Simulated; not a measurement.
Reactions of H$_{3}$InOZn (`[OH][InH][ZnH]`).

Gas-phase electronic energies from the program, PBE0-D4/def2-TZVP geometries. CCSD(T)/CBS is the MP2 limit (def2-TZVPP, def2-QZVPP) plus CCSD(T) − MP2 in def2-TZVPP, frozen cores. This one scheme is used for every species, atoms too. Functionals use def2-TZVPP. Open shells (•) are unrestricted, without spin–orbit coupling. Spin–orbit coupling would lower the free atoms: a little for O; strongly for In. def2 core potentials past Kr. Bonds to Ge, In, Zn are less sure, by a few kJ/mol each and by 10 to 20 or more in all where they break to atoms, as the def2 sets lack core-valence functions. Scalar relativity is left out up to krypton. Each species was taken in one conformer, which may not be the lowest.

```csv
reaction,ωB97M-V (kJ/mol),CCSD(T)/CBS(def2) (kJ/mol)
`[OH][InH][ZnH]` → 3 H• + In• + O• + Zn (atom),1311,1319
`[OH][InH][ZnH]` + CH₃NH₂ → `C[NH][InH][OH]` + `[ZnH2]`,65,62
`[OH][InH][ZnH]` + `[SiH3]OB(Cl)Cl` → `[OH][InH][B](Cl)Cl` + `[SiH3][O][ZnH]`,141,129
`[OH][InH][ZnH]` + H₂ → `[OH][InH2]` + `[ZnH2]`,49,59
`[OH][InH][ZnH]` + `CB(C)F` → `[OH][InH][F]` + `C[B](C)[ZnH]`,202,196
`[OH][InH][ZnH]` + `[OH][GeH3]` → `[ZnH][O][GeH3]` + `[OH][InH2]`,9,7
`[OH][InH][ZnH]` + `N[SiH2][AlH2]` → `[AlH2][SiH2][ZnH]` + `[NH2][InH][OH]`,57,51
`[OH][InH][ZnH]` + `NCF` → `FC[NH][ZnH]` + `[OH][InH2]`,51,52
`[OH][InH][ZnH]` + `NC([SiH3])S` → `[OH][InH][SH]` + `N[CH]([SiH3])[ZnH]`,-31,-35
`[OH][InH][ZnH]` + H–F → `[OH][InH][F]` + `[ZnH2]`,7,15
```

Largest T1 diagnostic: 0.017, for Zn (atom).

Wall-clock times of runs on species here (2 to 11 atoms): PBE0-D4/def2-TZVPP single point (23 runs), 0.05 to 4.5 s each; PBE0-D4/def2-TZVP vibrational analysis (17 runs), 0.15 s to 2.2 min each. They ran on 2 to 4 threads of various AMD EPYC, Arm Neoverse and Intel Xeon processors (where recorded). Some hosts were shared, so the times are rough. The program was a development build.
